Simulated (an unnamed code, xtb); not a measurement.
Pulling on the Bi1–H2 bond in BiClH2 (SMILES [Cl][BiH2]) (multiplicity 1 held, fragments rigid). Energies count from the point at 1.802 Å.
Geometry at that point (charge 0, multiplicity 1):
```csv
atom,x (Å),y (Å),z (Å)
Bi,-0.2674,-0.2143,0.2276
H,-1.6569,0.3555,-0.7689
H,-0.1066,-1.6562,-0.8418
Cl,1.4091,1.1227,-1.0164
```

```
level                                 energy at R = 5.767 Å (eV)  cost
------------------------------------  --------------------------  ----
GFN2-xTB                                                   3.632     -
U-HF/def2-SVP                                              1.685     -
R-MP2/def2-SVP                                             2.933     -
U-MP2/def2-SVP                                             2.296     -
R-SCS-MP2/def2-SVP                                         2.332     -
U-SCS-MP2/def2-SVP                                         2.390     -
R-CCSD/def2-SVP                                            2.792     -
U-CCSD/def2-SVP                                            2.436     -
R-CCSD(T)/def2-SVP                                         2.077     -
U-CCSD(T)/def2-SVP                                         2.448     -
R-CCSDT/def2-SVP                                           2.476     -
R-CCSDT(Q)/def2-SVP                                        2.451     -
CASSCF(2,2)/def2-SVP                                       2.270     -
FIC-MRCISD+Q on CASSCF(2,2)/def2-SVP                       2.467    ×1
```

The rows run from 1.685 (U-HF/def2-SVP) to 3.632 eV (GFN2-xTB). In def2-SVP the value moves R-MP2 2.933, R-CCSD 2.792, R-CCSD(T) 2.077, a shift of -0.856 from R-MP2 to R-CCSD(T). These three values reflect the failure of the methods on a closed-shell reference at a broken bond, not the bond's true energy: R-CCSD ends too high and R-CCSD(T) too low, against 2.451 eV from R-CCSDT(Q) and 2.467 eV from FIC-MRCISD+Q.

Restricted levels (R-, RO-) in cc, def2 and unpolarised 6-31G sets keep to the state of the molecule at rest. U- levels take the lowest unrestricted solution at each point, which mixes spins at long bonds. Active spaces are followed from a long bond inwards. Curves can end on different states.

Cores are frozen in the correlated methods. Filled d and f shells under p-block atoms count as core.

Doubts at one or more of the structures used: a spin-contaminated determinant (U-HF/def2-SVP, U-MP2/def2-SVP, U-SCS-MP2/def2-SVP, U-CCSD/def2-SVP, U-CCSD(T)/def2-SVP); a restricted determinant that unrestricted orbitals would lower (R-MP2/def2-SVP, R-SCS-MP2/def2-SVP, R-CCSD/def2-SVP, R-CCSD(T)/def2-SVP, R-CCSDT/def2-SVP, R-CCSDT(Q)/def2-SVP); other coupled-cluster roots lie near (R-CCSD/def2-SVP, R-CCSD(T)/def2-SVP, R-CCSDT/def2-SVP, R-CCSDT(Q)/def2-SVP); T1 above 0.05 (R-CCSD/def2-SVP, R-CCSD(T)/def2-SVP, R-CCSDT/def2-SVP, R-CCSDT(Q)/def2-SVP).

Programs: unnamed code; xtb for the GFN methods. Each number belongs to the level named beside it. In def2 rows elements past Kr take small-core potentials, without spin–orbit coupling. The GFN methods have no spin term and hold the electronic entropy of 300 K.

Costs are rough ratios of core time to FIC-NEVPT4(SD) on CASSCF(2,2)/def2-SVP (about 4 s over the structures, on one shared machine); a dash marks a level with no comparable run of its own.
